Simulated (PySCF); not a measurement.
Excitations are Tamm–Dancoff values on a coarser integration grid. The basis has no diffuse functions, so Rydberg states are missing or too high.

# C₃H₂O₂, SMILES `O=C1C=CO1` (charge 0, multiplicity 1)

Method: M06-2X/def2-TZVP // B3LYP-D3(BJ)/def2-TZVP in PySCF.

```
Item                                                          Value
--------------------------------------  ---------------------------
HOMO                                                       -8.91 eV
dipole moment                                                3.59 D
LUMO                                                       -0.96 eV
HOMO–LUMO gap                                               7.95 eV
S1 excitation (TDA)                                         4.61 eV
S1 oscillator strength                                        0.049
T1 excitation (TDA)                                         3.34 eV
S1–T1 gap (TDA)                                             1.26 eV
vertical ionisation energy (Delta-SCF)                     10.13 eV
total energy                                           -265.9020 Ha
cost                                    very roughly 9 core-minutes
```

```xyz
7

O      2.0707    -0.2527     0.4329
C      0.9619    -0.1625     0.0698
C     -0.0866     0.7624    -0.4035
C     -0.8828    -0.3146    -0.4881
O     -0.0228    -1.3053    -0.0638
H     -0.1428     1.8187    -0.5848
H     -1.8976    -0.5460    -0.7723
```
